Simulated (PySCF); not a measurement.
Molecule: `FC([C@H](OC)F)F`, C3H5F3O.

Atoms are numbered as in `[CH3:1][O:2][C@H:3]([F:4])[CH:5]([F:6])[F:7]`. Hydrogens are named by the atom that carries them.

Spin–spin couplings on one PBE0-D3(BJ)/def2-SVP geometry, PySCF, gas phase, non-relativistic, equivalent pairs averaged (spin–dipole term only in couplings to heteroatoms); isotopes 13C, 19F, 1H; functional B3LYP.

Q: How do the couplings (Hz) change with the basis set? Times are CPU seconds on shared hosts with different chips, so compare them loosely. Far from the basis limit: pcJ-0, 6-31G*, def2-TZVP, cc-pVTZ.

A: 
```
basis set  functions  1J(C5,F7)  1J(C5,F6)  1J(C3,F4)  1J(C5,H(C5))  1J(C3,H(C3))  1J(C1,H(C1))  1J(C3,C5)  core-s
    pcJ-0        106     -436.3     -416.4     -385.0         159.8         148.8         125.7       42.3      23
   6-31G*        108     -249.7     -242.3     -242.4         190.9         179.8         153.2       75.5      11
def2-TZVP        247     -352.3     -336.5     -311.8         180.6         166.2         141.3       62.8      82
  cc-pVTZ        280     -306.7     -294.4     -274.4         169.9         156.1         132.2       52.8      46
```

The Fermi-contact term samples the wavefunction at the nucleus, which is why sets with added tight s functions (names with J) are made for couplings.

Hardware for the timed runs behind this: one thread of Arm Neoverse N1 or Arm Neoverse V2. The machines were shared with other jobs.
